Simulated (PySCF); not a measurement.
Isomers of C5H9NSSi, one GFN2-xTB conformer each. Single-point energies are computed at PBE0/pcSseg-1 (PySCF, gas phase, no added dispersion term), electronic only.

```csv
SMILES,GFN2-xTB relative energy (kJ/mol)
[H]/N=C(/C#C)CCS[SiH3],301.8
CS[C@@H]1CC[Si@H]1C#N,342.4
C=CC[C@H](C#N)S[SiH3],223.2
C#CC1(N[SiH2]S)CC1,211.8
CS[SiH2]n1cccc1,0.0
CN[SiH2]c1cccs1,124.7
CNc1ccsc1[SiH3],158.4
[SiH3]CCc1nccs1,122.5
Cc1sccc1N[SiH3],54.1
N#C[C@H]1CC[SiH2]SC1,128.5
```

Conformers: `[H]/[N:4]=[C:3](/[C:2]#[CH:1])[CH2:5][CH2:6][S:7][SiH3:8]` with C2–C3–C5–C6 178°, C3–C5–C6–S7 177°, C5–C6–S7–Si8 72°; `[CH3:1][S:2][C@@H:3]1[CH2:4][CH2:5][Si@H:6]1[C:7]#[N:8]` with C1–S2–C3–C4 -75°, S2–C3–C4–C5 -129°, C3–C4–C5–Si6 10°, C4–C5–Si6–C7 -117°, S2–C3–Si6–C5 127°; `[CH2:1]=[CH:2][CH2:3][C@H:4]([C:5]#[N:6])[S:7][SiH3:8]` with C1–C2–C3–C4 -113°, C2–C3–C4–C5 -63°, C3–C4–S7–Si8 81°; `[CH:1]#[C:2][C:3]1([NH:4][SiH2:5][SH:6])[CH2:7][CH2:8]1` with C2–C3–N4–Si5 -92°, C3–N4–Si5–S6 172°, N4–Si5–S6–H 175°; `[CH3:1][S:2][SiH2:3][n:4]1[cH:5][cH:6][cH:7][cH:8]1` with C1–S2–Si3–N4 -55°, S2–Si3–N4–C5 -32°; `[CH3:1][NH:2][SiH2:3][c:4]1[cH:5][cH:6][cH:7][s:8]1` with C1–N2–Si3–C4 -178°, N2–Si3–C4–C5 23°; `[CH3:1][NH:2][c:3]1[cH:4][cH:5][s:6][c:7]1[SiH3:8]` with C1–N2–C3–C4 28°; `[SiH3:1][CH2:2][CH2:3][c:4]1[n:5][cH:6][cH:7][s:8]1` with Si1–C2–C3–C4 -52°, C2–C3–C4–N5 26°; `[CH3:1][c:2]1[s:3][cH:4][cH:5][c:6]1[NH:7][SiH3:8]` with C5–C6–N7–Si8 1°; `[N:1]#[C:2][C@H:3]1[CH2:4][CH2:5][SiH2:6][S:7][CH2:8]1` with C2–C3–C4–C5 -167°, C3–C4–C5–Si6 -61°, C4–C5–Si6–S7 51°, C5–Si6–S7–C8 -46°.

**Question.** What does PBE0/pcSseg-1 give for the same structures?

**Answer.** 
| SMILES | PBE0/pcSseg-1 E (Eh) | PBE0/pcSseg-1 (kJ/mol) | GFN2-xTB (kJ/mol) | point group |
| --- | --- | --- | --- | --- |
| CS[SiH2]n1cccc1 | -937.79790 | 0.0 | 0.0 | C1 |
| N#C[C@H]1CC[SiH2]SC1 | -937.78058 | 45.5 | 128.5 | C1 |
| CN[SiH2]c1cccs1 | -937.77122 | 70.0 | 124.7 | C1 |
| Cc1sccc1N[SiH3] | -937.76727 | 80.4 | 54.1 | Cs |
| [SiH3]CCc1nccs1 | -937.75264 | 118.8 | 122.5 | C1 |
| CNc1ccsc1[SiH3] | -937.74451 | 140.2 | 158.4 | C1 |
| CS[C@@H]1CC[Si@H]1C#N | -937.73543 | 164.0 | 342.4 | C1 |
| C=CC[C@H](C#N)S[SiH3] | -937.72649 | 187.5 | 223.2 | C1 |
| C#CC1(N[SiH2]S)CC1 | -937.70090 | 254.7 | 211.8 | C1 |
| [H]/N=C(/C#C)CCS[SiH3] | -937.68026 | 308.9 | 301.8 | C1 |

Both levels put the same isomer lowest; measured from each level's own lowest isomer, the values differ by up to 178.4 kJ/mol (CS[C@@H]1CC[Si@H]1C#N: 342.4 against 164.0). As drawn, the lowest has an aromatic ring, which the highest lacks; the highest has a C≡C bond, a C=N bond and an N–H bond, which the lowest lacks. Neighbours about 10 kJ/mol apart or less (CN[SiH2]c1cccs1 and Cc1sccc1N[SiH3]) can change places with a better method, another conformer or zero-point energy.

**Question.** Which frontier levels, dipoles and rotational constants go with these structures?

**Answer.** 
```json
{"SMILES": "CS[SiH2]n1cccc1", "HOMO (eV, PBE0/pcSseg-1)": "-6.35", "LUMO (eV)": "0.22", "dipole (D)": "1.30", "A, B, C (MHz)": "3034, 905.2, 799.9"}
{"SMILES": "N#C[C@H]1CC[SiH2]SC1", "HOMO (eV, PBE0/pcSseg-1)": "-7.18", "LUMO (eV)": "0.03", "dipole (D)": "3.72", "A, B, C (MHz)": "2634, 994.1, 764.9"}
{"SMILES": "CN[SiH2]c1cccs1", "HOMO (eV, PBE0/pcSseg-1)": "-6.79", "LUMO (eV)": "-0.65", "dipole (D)": "1.45", "A, B, C (MHz)": "3842, 768.7, 655.2"}
{"SMILES": "Cc1sccc1N[SiH3]", "HOMO (eV, PBE0/pcSseg-1)": "-5.64", "LUMO (eV)": "-0.08", "dipole (D)": "1.32", "A, B, C (MHz)": "2887, 910.6, 700.8"}
{"SMILES": "[SiH3]CCc1nccs1", "HOMO (eV, PBE0/pcSseg-1)": "-7.27", "LUMO (eV)": "-0.92", "dipole (D)": "2.54", "A, B, C (MHz)": "3147, 968.1, 766.0"}
{"SMILES": "CNc1ccsc1[SiH3]", "HOMO (eV, PBE0/pcSseg-1)": "-5.71", "LUMO (eV)": "-0.44", "dipole (D)": "2.12", "A, B, C (MHz)": "1725, 1361, 775.1"}
{"SMILES": "CS[C@@H]1CC[Si@H]1C#N", "HOMO (eV, PBE0/pcSseg-1)": "-6.57", "LUMO (eV)": "-1.04", "dipole (D)": "3.89", "A, B, C (MHz)": "2526, 805.1, 698.7"}
{"SMILES": "C=CC[C@H](C#N)S[SiH3]", "HOMO (eV, PBE0/pcSseg-1)": "-7.36", "LUMO (eV)": "-0.69", "dipole (D)": "2.64", "A, B, C (MHz)": "2365, 820.9, 712.5"}
{"SMILES": "C#CC1(N[SiH2]S)CC1", "HOMO (eV, PBE0/pcSseg-1)": "-7.17", "LUMO (eV)": "0.31", "dipole (D)": "1.59", "A, B, C (MHz)": "2649, 746.3, 658.6"}
{"SMILES": "[H]/N=C(/C#C)CCS[SiH3]", "HOMO (eV, PBE0/pcSseg-1)": "-7.06", "LUMO (eV)": "-1.20", "dipole (D)": "1.94", "A, B, C (MHz)": "2766, 600.4, 539.7"}
```

Cost: 10 timed runs behind this (PBE0/pcSseg-1 NMR shielding; inputs of 17 atoms) needed 18 to 61 s of wall time each (median 37 s), on one thread of various AMD EPYC, Arm Neoverse and Intel Xeon processors. The hosts were shared with other jobs, which can slow a run.
